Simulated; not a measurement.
Values are calculated unless marked as measured or tabulated.
Isoelectronic series with 75 electrons, each ion in its NIST ground configuration. Code: a radial shooting solver on a logarithmic mesh with Libxc functionals. Model: scalar-relativistic Kohn-Sham, r2SCAN, spin-unpolarised, spherical densities, finite nucleus; meta-GGA in the generalised Kohn-Sham scheme; Fermi nuclear charge, rms radius of each element as measured or else 0.836 A^(1/3) + 0.57 fm. Total energies (hartree) and orbital eigenvalues (eV) (* marks an orbital that is empty in some or all of the ions):

ion,configuration,E (hartree),5d,6s*,4f
Re,[Xe] 4f14 5d5 6s2,-16691.2390,-5.4458,-6.1346,-42.9380
Bi8+,[Xe] 4f14 5d7,-21509.4663,-135.9728,-103.8209,-272.2333
Pa16+,[Xe] 4f14 5d7,-27115.3504,-361.7474,-274.9244,-642.0652
Es24+,[Xe] 4f14 5d7,-33588.4765,-665.8444,-511.9374,-1128.758
Bh32+,[Xe] 4f14 5d7,-41044.0018,-1045.611,-817.9951,-1727.515

5d drops below 6s between Re and Bi8+.

Timing: 5 timed runs behind this took 0.17 to 0.22 s of wall time each (median 0.19 s), on one thread (processor not recorded).
